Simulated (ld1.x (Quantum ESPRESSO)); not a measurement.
## arsenic (As) ultrasoft: all-electron and pseudo phase curves

- Element: arsenic
- Generator: ld1.x (Quantum ESPRESSO) 7.5
- Type: ultrasoft
- Functional: PBE
- Relativity: scalar-relativistic
- Frozen core: [Ar] 3d10
- Valence charge: 5
- Reference configuration: 4s1 4p4
- Partial waves: 4s (bound): rcut 1.25, rcutus 1.45 bohr; 4s channel at -0.6 Ry: rcut 1.25, rcutus 1.45 bohr; 4p (bound): rcut 1.65, rcutus 1.85 bohr; 4p channel at 2.05 Ry: rcut 1.65, rcutus 1.85 bohr; 4d channel at 0.4 Ry: rcut 1.40, rcutus 1.65 bohr
- Local potential: all-electron potential smoothed inside 1.70 bohr (lloc = -1)
- Core correction: a·sin(br)/r model core inside 0.85 bohr
- Augmentation charge: PSQ, radius 1.30 bohr

The phase is arctan(r·u′/u) with u = r·R(r), unwrapped; energies in Ry, scanned from -3 to 5 Ry. A pole is an energy at which the radial function vanishes at the test radius. The pseudo phase is shifted by a multiple of π to meet the all-electron one at the reference energy, and phase errors are pseudo minus all-electron; the curves can meet again beyond the range given. Levels narrower than the energy grid can be missing from the lists of poles.

Q: For each channel, where are the poles, and over which energies does the pseudopotential scatter like the atom?

A:

```
channel  radius (bohr)  reference energy (Ry)  poles, all-electron  poles, pseudo  unbroken range about the reference energy with phases within 0.05 rad  phase error 1 Ry above the reference energy (rad)
      s           2.01                  -1.13                 1.34     1.27, 1.67                                                              below 1.5                                             -0.000
      p           2.01                  -0.43                 2.91           2.91                                                        the whole range                                             +0.000
      d           2.01                   0.40                 none           3.70                                                            -2.5 to 1.2                                             -0.094
```

Phases in the d channel:

| E (Ry) | all-electron | pseudo |
| --- | --- | --- |
| -3.00 | 1.500 | 1.303 |
| -2.52 | 1.336 | 1.284 |
| -2.04 | 1.291 | 1.261 |
| -1.56 | 1.252 | 1.233 |
| -1.08 | 1.208 | 1.195 |
| -0.60 | 1.152 | 1.144 |
| -0.12 | 1.072 | 1.069 |
| 0.36 | 0.948 | 0.948 |
| 0.84 | 0.733 | 0.725 |
| 1.32 | 0.330 | 0.258 |
| 1.80 | -0.299 | -0.509 |
| 2.28 | -0.829 | -1.057 |
| 2.76 | -1.122 | -1.323 |
| 3.24 | -1.283 | -1.472 |
| 3.72 | -1.382 | -1.574 |
| 4.20 | -1.450 | -1.658 |
| 4.68 | -1.500 | -1.740 |

The calculation behind this took 1.2 s of wall time on one thread (processor not recorded).
